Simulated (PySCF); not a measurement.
## Vertical ionisation of several complexes

Computed with PySCF 2.14.0, B3LYP, def2-SVP on the ligands and scalar-relativistic core potentials on the metal (def2; Stuttgart 1997 for actinides; CRENBL for Ra), no spin-orbit coupling, vacuum. One electron is taken off at the relaxed geometry; the lower of the one or two spin states computed is given. Charges are Mulliken's.

| compound | state | point group | M–first ligand (Å) | ionisation energy (eV) | −ε(HOMO) (eV) | state after | change of charge on M (e) | spin on M after (e) |
| --- | --- | --- | --- | --- | --- | --- | --- | --- |
| [Au(CH3)2]− | singlet | D3d | 2.129 | 2.99 | 0.83 | doublet | 0.13 | -0.06 |
| [OsO3Cl]− | triplet | Cs | 1.759 | 3.34 | 0.88 | doublet | 0.27 | 0.41 |
| [TaO2(OH)2]− | singlet | C2 | 1.786 | 4.12 | 1.74 | doublet | 0.35 | -0.21 |
| [Pt(SH)(C2H4)]− | singlet | Cs | 2.323 | 2.77 | 0.66 | doublet | 0.54 | 0.86 |

(1) What follows for compound [Ta(NC)4]−, state triplet, point group Td, M–first ligand (Å) 2.055?

One start shape was tried for each compound. Distances are means of the shortest metal–ligand contacts. Open shells may have lower solutions than those found. Not shown here to be minima: [Au(CH3)2]−. Ligands: NC cyanide bound by N.

## Answers

(1) ionisation energy (eV): 3.53, −ε(HOMO) (eV): 1.60, state after: doublet, change of charge on M (e): 0.36, spin on M after (e): 0.86.

Timing: 16 timed runs behind this (inputs of 5 to 9 atoms) took 2.5 s to 1.9 min of wall time each (median 15 s), on 2 to 4 threads of various AMD EPYC and Arm Neoverse processors. The hosts were shared with other jobs.
